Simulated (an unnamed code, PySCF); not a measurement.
Reaction (SMILES): CSB(C)C [dimethyl(methylsulfanyl)borane] -> [CH2]B(C)SC + H atom (the C-H bond at the site shown breaks; other sites are not compared here)
Structures are relaxed separately at B3LYP-D3(BJ)/def2-TZVP in the unnamed code, one conformer each, not searched for the lowest. Frequencies are from the unnamed code or PySCF.
Geometry of the first species:
```
B
C 1 1.5706
H 2 1.0907 1 115.22
H 2 1.0958 3 108.17 1 123.04
H 2 1.0958 3 108.17 4 113.92
C 1 1.5724 2 121.91 3 180.00
H 6 1.0914 1 112.61 2 0.00
H 6 1.0948 7 107.77 1 123.19
H 6 1.0948 7 107.77 8 113.63
S 1 1.7923 2 116.05 3 0.00
C 10 1.8229 1 105.75 2 180.00
H 11 1.0879 10 110.80 1 -60.97
H 11 1.0879 12 109.65 10 -122.62
H 11 1.0880 12 109.13 13 -119.48
```
Charge 0, spin multiplicity 1.

Wanted: bond dissociation energy (0 K, with B3LYP-D3(BJ) harmonic zero-point energies), in eV. Correlated levels leave the core frozen unless marked. Open shells are spin-unrestricted. Spin-orbit coupling is left out. Non-relativistic. CBS(X,Y): correlation extrapolated as X^-3; Hartree-Fock from the larger set.

CCSD(T)/CBS(cc-pV(T+d)Z,cc-pV(Q+d)Z) (unnamed code) gives 4.12 eV.

### Question
Another calculation gave 3.99 eV. Which level was it?
A) PBE-QIDH/def2-TZVPD (unnamed code)
B) BLYP/def2-TZVPD (unnamed code)
C) SVWN5/def2-TZVPD (unnamed code)

### Answer
A, PBE-QIDH/def2-TZVPD (unnamed code). The others give 3.85 (BLYP), 4.40 (SVWN5) eV.
